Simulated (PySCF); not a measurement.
Telling isomers of C9H10O2 apart by NMR

PySCF 2.14.0 with density-fitted response routines calculation with GFN2-xTB geometry and shielding tensors at PBE0/pcSseg-1 (GIAO); no relativistic terms, no solvent, equivalent nuclei averaged, one computed conformer.

δ = σ(ref) − σ, references computed at the same level: 1H (σ = 31.72 ppm), 13C (σ = 186.93 ppm) against TMS. Where no couplings were computed, multiplicities follow the n + 1 count of equivalent neighbours, and m marks all less simple cases (inequivalent or close neighbours, rings, F or P nearby). Shifts are as computed. Against solution values, carbons near 30 ppm lie about +3 ppm off and those near 130 ppm about +5 ppm. Of 1211 compounds with measured shifts, 218 miss one by over three times the rms of a fit or turn the order of signals round; such compounds aren't used in these exercises. OH and NH positions are gas-phase values without hydrogen bonding to other molecules.

(1) Tabulate the signals of `C=CC1=CC(C(=O)OC)=CC1`, `CCc1cccc(C=O)c1O` and their relative energies.

(2) What is the quickest way to tell C=CC1=CC(C(=O)OC)=CC1 from CCc1cccc(C=O)c1O?

Results:

(1) 
```json
{"SMILES": "C=CC1=CC(C(=O)OC)=CC1", "carbon types": "3×C 3×CH 2×CH2 1×CH3", "δC": "170.3, 155.2, 154.3, 146.6, 140.6, 139.7, 118.3, 53.6, 42.9", "δH": "7.64 (t, 1H), 6.93 (m, 1H), 6.92 (s, 1H), 5.62 (m, 1H), 5.33 (m, 1H), 4.03 (s, 3H), 3.29 (m, 2H)", "E rel. (kcal/mol)": "33.1"}
{"SMILES": "CCc1cccc(C=O)c1O", "carbon types": "3×C 4×CH 1×CH2 1×CH3", "δC": "202.3, 168.9, 142.9, 140.3, 137.4, 123.5, 123.4, 28.0, 18.6", "δH": "12.45 (br s, 1H), 10.03 (s, 1H), 7.69 (d, 1H), 7.47 (d, 1H), 7.17 (m, 1H), 2.84 (q, 2H), 1.21 (t, 3H)", "E rel. (kcal/mol)": "0.0"}
```

Energies are electronic energies at PBE0/pcSseg-1 on these geometries, without zero-point or thermal terms, each for the one conformer computed, which needn't be the lowest.

(2) Both give the same number of carbon signals, but DEPT or the intensities differ. The first has a terminal =CH2 carbon at 118.3 ppm, the second an aldehyde carbonyl carbon (CH) at 202.3 ppm. Their most deshielded carbons lie at 170.3 and 202.3 ppm. In the proton spectra the most deshielded non-exchanging signals are 7.64 (t, 1H) and 10.03 (s, 1H).

Timing: of two timed runs behind this (PBE0/pcSseg-1 NMR shielding; inputs of 21 atoms), the shorter needed 46 s of wall time and the longer 77 s, on one thread (processor not recorded).
